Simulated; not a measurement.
The numbers below are computed, except where a source is named.
Question: Ionisation of the berkelium ion Bk+, [Rn] 5f9 7s1, to Bk2+, [Rn] 5f9, under several functionals. Dirac Kohn-Sham, spin-unpolarised, spherical densities, finite nucleus; open shells fill j = l - 1/2 first; a radial shooting solver on a logarithmic mesh with Libxc functionals. Known Delta-SCF values: B86b exchange with PBE correlation 12.149 eV. What does HCTH/407 give, and what is its highest occupied eigenvalue?

Answer: 12.275 eV by Delta-SCF; the 7s1/2 eigenvalue is -9.185 eV. NIST: 11.9 eV (semi-empirical).

Beside tabulated values, note that spin-unpolarised runs miss the spin-polarisation part of the exchange energy of open shells.

Cost: 14 timed runs behind this took 0.21 to 0.24 s of wall time each (median 0.23 s), on one thread (processor not recorded).
